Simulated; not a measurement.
Single points on (NMe2)2Ti(OSiH2)2O (C4H16N2O3Si2Ti).

```yaml
crystal:
  periodic: [false, false, false]
  atoms:
    - {symbol: Ti, position_ang: [-0.132245, 0.074538, 0.009194]}
    - {symbol: N, position_ang: [0.971276, -1.468390, -0.099203]}
    - {symbol: C, position_ang: [2.408657, -1.561759, -0.223593]}
    - {symbol: C, position_ang: [0.302348, -2.754135, -0.044422]}
    - {symbol: N, position_ang: [1.008338, 1.579496, -0.095151]}
    - {symbol: C, position_ang: [1.569209, 2.210375, 1.082715]}
    - {symbol: C, position_ang: [1.322025, 2.232198, -1.350468]}
    - {symbol: O, position_ang: [-1.415763, 0.030047, -1.313632]}
    - {symbol: Si, position_ang: [-3.088695, -0.066186, -1.260783]}
    - {symbol: O, position_ang: [-3.586321, -0.065278, 0.344010]}
    - {symbol: Si, position_ang: [-2.789482, -0.069434, 1.823446]}
    - {symbol: O, position_ang: [-1.137466, 0.021845, 1.554239]}
    - {symbol: H, position_ang: [2.866473, -2.110783, 0.636517]}
    - {symbol: H, position_ang: [2.860352, -0.551176, -0.262725]}
    - {symbol: H, position_ang: [2.711929, -2.110249, -1.149893]}
    - {symbol: H, position_ang: [0.640658, -3.364503, 0.828572]}
    - {symbol: H, position_ang: [-0.797370, -2.627127, 0.051225]}
    - {symbol: H, position_ang: [0.484737, -3.359246, -0.966365]}
    - {symbol: H, position_ang: [1.249913, 1.675062, 2.001355]}
    - {symbol: H, position_ang: [1.240493, 3.273386, 1.181957]}
    - {symbol: H, position_ang: [2.686195, 2.210917, 1.058971]}
    - {symbol: H, position_ang: [0.978749, 3.295435, -1.364313]}
    - {symbol: H, position_ang: [2.421256, 2.237622, -1.550152]}
    - {symbol: H, position_ang: [0.826530, 1.710761, -2.196019]}
    - {symbol: H, position_ang: [-3.547893, -1.343600, -1.902254]}
    - {symbol: H, position_ang: [-3.688965, 1.124226, -1.948944]}
    - {symbol: H, position_ang: [-3.121786, -1.345748, 2.540790]}
    - {symbol: H, position_ang: [-3.243183, 1.121714, 2.614954]}
basis:
  gaussian: {orbitals: def2-TZVP, fitting: {mean_field: def2-universal-jkfit}, initial_orbitals: start.molden}
hamiltonian: {xc: pbe, dispersion: d4}
scf: {omitted_lower_state_checks: [starts]}
output: {forces: true, orbitals: {seedname: orbitals}}
```

The file start.molden holds the orbitals of an earlier run on this structure, at another level or in another basis.

```sh
$ dft run in.yaml --threads 2 --pin off --events-out ev --progress --plain --max-ram 31744MiB --backend cuda --devices 0, --max-vram 18GiB
```

Output, abridged:

```
Functional definition: PBE
1493 factors; integrals over basis functions are off by at most 8.8e-1 eV
mean field evaluation 1: about -52385.6194 eV, gradient 1.8e1 eV
mean field evaluation 2: about -52386.0171 eV, gradient 4.3e-1 eV
mean field evaluation 4: about -52386.0012 eV, gradient 1.1e-3 eV
mean field -52386.00122153 eV, -1925.1500363842 hartree, gradient 1.6e-5 eV, S^2 0.000000; 0 other end points of the search recorded, 0 dependent functions left out
reference -52386.00129930 eV, -1925.1500392424 hartree; 64, 64 occupied and 430, 430 virtual orbitals, 1493 factors
Total energy: -52386.91434989 eV, -1925.1835932327 hartree
Atom 0 at    -0.132245     0.074538     0.009194 Å, force    -0.003010     0.031450    -0.000403 eV/Å
Atom 1 at     0.971276    -1.468390    -0.099203 Å, force     0.099840    -0.047082    -0.009046 eV/Å
Atom 2 at     2.408657    -1.561759    -0.223593 Å, force     0.384049    -0.091049    -0.035928 eV/Å
Atom 3 at     0.302348    -2.754135    -0.044422 Å, force    -0.131589    -0.407572     0.006429 eV/Å
Atom 4 at     1.008338     1.579496    -0.095151 Å, force     0.028942     0.057344    -0.007843 eV/Å
Atom 5 at     1.569209     2.210375     1.082715 Å, force     0.171748     0.220925     0.274529 eV/Å
Atom 6 at     1.322025     2.232198    -1.350468 Å, force     0.112017     0.232115    -0.300676 eV/Å
Atom 7 at    -1.415763     0.030047    -1.313632 Å, force    -0.811089    -0.044243    -0.187582 eV/Å
Atom 8 at    -3.088695    -0.066186    -1.260783 Å, force     0.424935     0.039017     0.498500 eV/Å
Atom 9 at    -3.586321    -0.065278     0.344010 Å, force     0.359377    -0.012565    -0.034455 eV/Å
Atom 10 at    -2.789482    -0.069434     1.823446 Å, force     0.320280     0.038456    -0.567967 eV/Å
Atom 11 at    -1.137466     0.021845     1.554239 Å, force    -0.763715    -0.042228     0.340371 eV/Å
Atom 12 at     2.866473    -2.110783     0.636517 Å, force    -0.144627     0.140234    -0.205276 eV/Å
Atom 13 at     2.860352    -0.551176    -0.262725 Å, force    -0.137551    -0.277231     0.012870 eV/Å
Atom 14 at     2.711929    -2.110249    -1.149893 Å, force    -0.108715     0.140290     0.227351 eV/Å
Atom 15 at     0.640658    -3.364503     0.828572 Å, force    -0.072652     0.185813    -0.218177 eV/Å
Atom 16 at    -0.797370    -2.627127     0.051225 Å, force     0.292409    -0.025735    -0.024931 eV/Å
Atom 17 at     0.484737    -3.359246    -0.966365 Å, force    -0.034502     0.185563     0.232074 eV/Å
Atom 18 at     1.249913     1.675062     2.001355 Å, force     0.089084     0.135224    -0.261956 eV/Å
Atom 19 at     1.240493     3.273386     1.181957 Å, force     0.069290    -0.281297    -0.049007 eV/Å
Atom 20 at     2.686195     2.210917     1.058971 Å, force    -0.291766    -0.017650    -0.014367 eV/Å
Atom 21 at     0.978749     3.295435    -1.364313 Å, force     0.080871    -0.288017     0.031808 eV/Å
Atom 22 at     2.421256     2.237622    -1.550152 Å, force    -0.283605    -0.020047     0.073184 eV/Å
Atom 23 at     0.826530     1.710761    -2.196019 Å, force     0.139128     0.130064     0.243395 eV/Å
Atom 24 at    -3.547893    -1.343600    -1.902254 Å, force     0.054942     0.120091     0.081806 eV/Å
Atom 25 at    -3.688965     1.124226    -1.948944 Å, force     0.066960    -0.110569     0.084982 eV/Å
Atom 26 at    -3.121786    -1.345748     2.540790 Å, force     0.039523     0.118405    -0.092049 eV/Å
Atom 27 at    -3.243183     1.121714     2.614954 Å, force     0.049423    -0.109704    -0.097637 eV/Å
Dipole moment:     0.519295     0.100771    -0.050227 e Å
Checks for a lower state left out: starts
```

Run time 3.1 s (2 threads of AMD EPYC 7R13 on a shared host and a share (18 GiB) of an NVIDIA H100 80GB HBM3), peak host memory 1 GiB.

As the first input, with `hamiltonian: {xc: pbe0, dispersion: d4}`, `output: {orbitals: {seedname: orbitals}}` (abridged; 2.3 s):

```
Functional definition: PBE0
mean field -52388.33477908 eV, -1925.2357930423 hartree, gradient 2.7e-5 eV, S^2 0.000000
Total energy: -52389.13092757 eV, -1925.2650509600 hartree
Checks for a lower state left out: starts
```

As the first input, with `gaussian: {orbitals: def2-SVP, initial_orbitals: start.molden}`, `hamiltonian: {xc: {text: "exchange = 0.50*pbe_x + 0.50*exact_x\ncorrelation = pbe_c"}}`, `output: {orbitals: {seedname: orbitals}}` (abridged; 2.3 s):

```
Functional definition: unnamed
mean field -52367.32308272 eV, -1924.4636274433 hartree, gradient 2.7e-5 eV, S^2 0.000000
Total energy: -52367.32311973 eV, -1924.4636288036 hartree
Checks for a lower state left out: starts
```

First input, but with `gaussian: {orbitals: def2-SVP, initial_orbitals: start.molden}`, `hamiltonian: {xc: {text: "exchange = 0.85*pbe_x + 0.15*exact_x\ncorrelation = pbe_c"}}`, `output: {orbitals: {seedname: orbitals}}` (abridged; 2.3 s):

```
Functional definition: unnamed
mean field -52363.08167058 eV, -1924.3077584223 hartree, gradient 2.0e-5 eV, S^2 0.000000
Total energy: -52363.08173343 eV, -1924.3077607318 hartree
Checks for a lower state left out: starts
```

The first input with `gaussian: {orbitals: def2-SVP, initial_orbitals: start.molden}`, `correlation: {method: ccsd_t}`, `output: {orbitals: {seedname: orbitals}}` and without the key `hamiltonian` (abridged; 13 s):

```
Functional definition: HF
mean field -52251.17715505 eV, -1920.1953433283 hartree, gradient 2.2e-6 eV, S^2 0.000000
24 core orbitals not correlated: weight in the atoms' cores, before any rotation towards them, 1.000 or more for the frozen orbitals, at most 0.000 for the correlated occupied ones
second order -53.90722523 eV of doubles, -0.00000000 eV of singles
cycle   1  -53.98107700 eV  change   -7.4e-2 eV  update   2.9e-1
cycle   2  -55.64189567 eV  change    -1.7e0 eV  update   1.8e-1
cycle   3  -56.31638499 eV  change   -6.7e-1 eV  update   6.6e-2
cycle   4  -56.40075977 eV  change   -8.4e-2 eV  update   2.2e-2
cycle   5  -56.37776108 eV  change    2.3e-2 eV  update   1.1e-2
cycle   6  -56.36965211 eV  change    8.1e-3 eV  update   5.5e-3
cycle   7  -56.37247019 eV  change   -2.8e-3 eV  update   3.3e-3
cycle   8  -56.37170055 eV  change    7.7e-4 eV  update   1.2e-3
cycle   9  -56.37153585 eV  change    1.6e-4 eV  update   6.0e-4
cycle  10  -56.37257399 eV  change   -1.0e-3 eV  update   2.7e-4
cycle  11  -56.37222918 eV  change    3.4e-4 eV  update   1.7e-4
cycle  12  -56.37196160 eV  change    2.7e-4 eV  update   7.7e-5
cycle  13  -56.37206802 eV  change   -1.1e-4 eV  update   3.9e-5
cycle  14  -56.37201601 eV  change    5.2e-5 eV  update   1.7e-5
perturbative correction -2.16679756 eV, -0.0796283415 hartree
Total energy: -52309.71596862 eV, -1922.3466050479 hartree
Checks for a lower state left out: starts
```

Geometry: PBE-D4/def2-SVP.

Correlated methods freeze 24 core orbitals; core or outer-core shells of Ti are correlated, in sets that lack core-valence functions. Single mean-field runs in def2-TZVP are fitted with def2-universal-jkfit.
